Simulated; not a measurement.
Reactions of `BS[SiH2]OC`.

Isolated molecules relaxed with PBE0-D4/def2-TZVP; ΔE leaves out vibrations. CCSD(T)/CBS is the MP2 limit (def2-TZVPP, def2-QZVPP) plus CCSD(T) − MP2 in def2-TZVPP, frozen cores. This one scheme is used for every species, atoms too. For atomizations the MP2-based limit and the directly extrapolated one differ by several kJ/mol either way, and by 10 to 25 for some Ge, Se and Sn compounds, so smaller differences from it don't rank the levels. Functionals use def2-TZVPP. No spin–orbit coupling; open shells (•) take unrestricted orbitals. Spin–orbit coupling would lower the free atoms: a little for B, C, O, S, Si. For Ga, Ge, Se outer-core shells are correlated without core-valence functions, so the limit isn't a true one: a few kJ/mol of doubt a bond, and 10 to 20 or more in all where bonds break to atoms. Scalar relativity is left out up to krypton. Each species was taken in one conformer, which may not be the lowest.

```tsv
reaction	ωB97X-V (kcal/mol)	ωB97M-V (kcal/mol)	B2PLYP (kcal/mol)	CCSD(T)/CBS(def2) (kcal/mol)
`BS[SiH2]OC` + `CC[SiH2]CC` → `BC[SiH2]CC` + `CO[SiH2]SC`	16.4	16.1	17.0	16.9
`BS[SiH2]OC` + `[CH3][AlH][OH]` → `B[O][AlH][CH3]` + `CO[SiH2]S`	-11.2	-11.3	-12.0	-10.2
`BS[SiH2]OC` + `N[SiH2]F` → `CO[SiH2]N[SiH2]F` + `BS`	-2.4	-2.6	-2.9	-2.4
`BS[SiH2]OC` + `C[SiH3]` → `BS[SiH2][SiH2]C` + CH₃OH	23.4	24.6	25.2	23.3
`BS[SiH2]OC` + `OC[SiH](F)F` → `BOC[SiH](F)F` + `CO[SiH2]S`	-12.8	-13.0	-13.7	-12.3
`BS[SiH2]OC` + `[OH][GeH2][SiH2][SiH3]` → `BS[SiH2][SiH2][SiH3]` + `C[O][GeH2][OH]`	15.5	16.8	17.0	16.1
`BS[SiH2]OC` → B• + C• + 7 H• + O• + S• + Si•	1026.7	1026.5	1010.3	1021.3
`BS[SiH2]OC` + `[OH][Ga]([Cl])[O][SiH3]` → `B[O][Ga]([Cl])[O][SiH3]` + `CO[SiH2]S`	-8.9	-8.9	-9.0	-8.0
`BS[SiH2]OC` → `O[SiH2]CBS`	-12.1	-13.5	-12.4	-13.2
`BS[SiH2]OC` + H₂Se → `CO[SiH2][SeH]` + `BS`	-0.7	-0.7	-1.3	-0.9
```

Largest T1 diagnostic: 0.015, for `BS[SiH2][SiH2][SiH3]`.

Wall-clock times of runs on species here (3 to 17 atoms): PBE0-D4/def2-TZVPP single point (23 runs), 0.55 to 12 s each on 2 to 4 threads, plus one NVIDIA H100 GPU for 3 of the runs; PBE0-D4/def2-TZVP vibrational analysis (15 runs), 4.5 s to 5.7 min each on 2 to 4 threads, plus one NVIDIA H100 GPU for 3 of the runs. They ran on various AMD EPYC, Arm Neoverse and Intel Xeon processors (where recorded). Some hosts and some GPUs were shared, and the program was a development build.
